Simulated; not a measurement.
The numbers below are computed, except where a source is named.
All-electron atom: Rn+ in [Hg] 6p5 (the NIST ground configuration). Code: a radial shooting solver on a logarithmic mesh with Libxc functionals. Model: scalar-relativistic Kohn-Sham, OLYP, spin-polarised, spherical densities, point nucleus; open shells are filled with parallel spins first (spin-orbit coupling, left out, can overturn this in heavy ions).

Local quantities along the radius. ELF = 1/(1 + alpha^2) is the electron localisation function; alpha = (tau - tau_W)/tau_unif compares the Pauli kinetic energy density with that of the uniform gas (summed over spins); 4 pi r^2 rho is in e/bohr. tau is taken from the large components.

r (bohr)	ELF	alpha	4 pi r^2 rho
0.001307	0.999	0.02412	22.63
0.001814	0.999	0.02866	34.49
0.002498	0.999	0.03599	50.32
0.00344	0.998	0.04876	70.19
0.004775	0.995	0.07380	92.65
0.006576	0.984	0.1256	111.8
0.009129	0.940	0.2527	121.6
0.01257	0.758	0.5656	117.8
0.01745	0.418	1.179	108.4
0.02403	0.354	1.350	113.8
0.03336	0.607	0.8049	143.8
0.04595	0.742	0.5891	165.6
0.06327	0.540	0.9229	146.5
0.08784	0.362	1.328	131.3
0.121	0.654	0.7280	155.3
0.1679	0.604	0.8095	130.2
0.2312	0.300	1.526	91.61
0.321	0.678	0.6885	108.6
0.4421	0.604	0.8092	75.83
0.6137	0.321	1.456	36.51
0.8451	0.649	0.7353	28.33
1.164	0.505	0.9894	15.52
1.616	0.388	1.256	7.245
2.225	0.686	0.6769	4.065
3.089	0.625	0.7751	1.383
4.253	0.202	1.987	0.2305
5.905	0.010	9.885	0.01449
8.131	0.000	126.2	0.0002261

On this mesh the ELF has minima near r = 0.020, 0.088, 0.23, 0.61, 1.4 bohr, which separate the shells, and maxima near 0.046 (0.74), 0.14 (0.71), 0.38 (0.71), 0.85 (0.65), 2.6 (0.71).

Timing: the calculation behind this took 0.47 s of wall time on one thread (processor not recorded).
